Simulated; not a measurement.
Reactions of `O[SiH](F)[S][GeH3]`.

Calculated with an electronic-structure code (gas phase, PBE0-D4/def2-TZVP geometries, no zero-point term in ΔE). CCSD(T)/CBS is the MP2 limit (def2-TZVPP, def2-QZVPP) plus CCSD(T) − MP2 in def2-TZVPP, frozen cores. This one scheme is used for every species. DFT in def2-TZVPP. Elements past krypton have def2 core potentials. For As, Ge, I outer-core shells are correlated without core-valence functions, which leaves a few kJ/mol of doubt a bond. Scalar relativity is left out up to krypton. Each species was taken in one conformer, which may not be the lowest.

| reaction | CCSD(T)/CBS(def2) (kcal/mol) |
| --- | --- |
| `O[SiH](F)[S][GeH3]` + `CC=N` → `C[C](=N)[GeH3]` + `O[SiH](F)S` | 16.0 |
| `O[SiH](F)[S][GeH3]` + `F[SiH](F)S` → `F[SiH](F)[S][GeH3]` + `O[SiH](F)S` | -0.8 |
| `O[SiH](F)[S][GeH3]` + `C[SiH](O)F` → `O[Si@H](F)C[Si@H](O)F` + `[SH][GeH3]` | 10.6 |
| `O[SiH](F)[S][GeH3]` + `N[SiH](O)F` → `O[Si@@H](F)N[Si@@H](O)F` + `[SH][GeH3]` | -2.8 |
| `O[SiH](F)[S][GeH3]` + H₂S → `O[SiH](F)S` + `[SH][GeH3]` | 2.0 |
| `O[SiH](F)[S][GeH3]` + `O[AsH2]` → `O[AsH][GeH3]` + `O[SiH](F)S` | 4.3 |
| `O[SiH](F)[S][GeH3]` + `C=N` → `C=N[SiH](O)F` + `[SH][GeH3]` | ? |
| `O[SiH](F)[S][GeH3]` + `[SiH3]N[SiH2]Cl` → `O[SiH](F)N[SiH3]` + `Cl[SiH2][S][GeH3]` | ? |
| `O[SiH](F)[S][GeH3]` + `CCN` → `CC[NH][GeH3]` + `O[SiH](F)S` | 11.9 |
| `O[SiH](F)[S][GeH3]` + HI → `O[SiH](F)I` + `[SH][GeH3]` | ? |

(1) Fill in the missing values. (Best estimate.)

Largest T1 diagnostic: 0.013, for `C=N[SiH](O)F`.

Results:

(1) The program gave: `O[SiH](F)[S][GeH3]` + `C=N` → `C=N[SiH](O)F` + `[SH][GeH3]`: +4.8 kcal/mol; `O[SiH](F)[S][GeH3]` + `[SiH3]N[SiH2]Cl` → `O[SiH](F)N[SiH3]` + `Cl[SiH2][S][GeH3]`: -1.1 kcal/mol; `O[SiH](F)[S][GeH3]` + HI → `O[SiH](F)I` + `[SH][GeH3]`: -3.7 kcal/mol.

Wall times of runs on species here (2 to 13 atoms): PBE0-D4/def2-TZVPP single point (23 runs), 0.25 to 8.5 s each on 2 to 4 threads, plus one NVIDIA H100 GPU for 2 of the runs; PBE0-D4/def2-TZVP vibrational analysis (18 runs), 2.9 s to 5.1 min each on 2 to 4 threads, plus one NVIDIA H100 GPU for one of the runs. They ran on various AMD EPYC, Arm Neoverse and Intel Xeon processors (where recorded). Some hosts and some GPUs were shared with other jobs. The program was a development build.
